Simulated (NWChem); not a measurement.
|  | SMILES | formula | geometry optimised at |
|---|---|---|---|
| A | [Se]([GeH3])I | GeH3SeI | PBE0/def2-SVP |
| B | [SH][InH][SH] | InH3S2 | PBE-D3(BJ)/def2-SVP |
| C | [OH][Bi]([F])[F] | BiHOF2 | PBE-D3(BJ)/def2-SVP |
| D | O[Si](Cl)(Cl)Br | SiHOBrCl2 | PBE0/def2-SVP |

Q: Rank by dipole moment, lowest first, as NWChem gives it at KT2/def2-SVP; def2 core potentials past Kr. Flexible species stand in one conformer each, which need not be the lowest.

A: A (1.40 D), D (1.71 D), B (2.52 D), C (2.93 D)
